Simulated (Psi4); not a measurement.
F3MoO, charge +1, quintet, at a GFN2-xTB geometry of the parent state (such geometries of metal compounds can be far from the true shape) (an excited spin state, set on purpose: the cation is formally Mo(VI), d0, so a closed-shell singlet is expected as the ground state) (core potentials on Mo).

Input for Psi4:
```
memory 2 GB

molecule mol {
1 5
Mo    0.010061    0.005173   -0.011636
O     1.014249    0.521513   -1.172991
F     0.937270   -0.852367    1.142779
F    -1.156663   -1.013186   -0.739280
F    -0.729115    1.377843    0.693462
}

set {
  basis def2-svp
  reference uks
}

energy('m06-2x')
print_variables()
```

Problem. What is the computed <S^2> (M06-2X/def2-SVP in Psi4)?

Solution. 6.022

Problem. What is the computed number of basis functions (M06-2X/def2-SVP)?

Solution. 87

Problem. Predict the nuclear repulsion energy from M06-2X/def2-SVP.

Solution. 241.5237 Eh

Problem. What is the computed total energy (M06-2X/def2-SVP)?

Solution. -441.7643 Eh

These values belong to the state on which the SCF converged, which isn't shown to be the lowest. M06-2X was made for main-group chemistry and isn't recommended for transition metals such as Mo.

Problem. Roughly what does it cost on one core?

Solution. about 70 core-seconds (a rough figure).
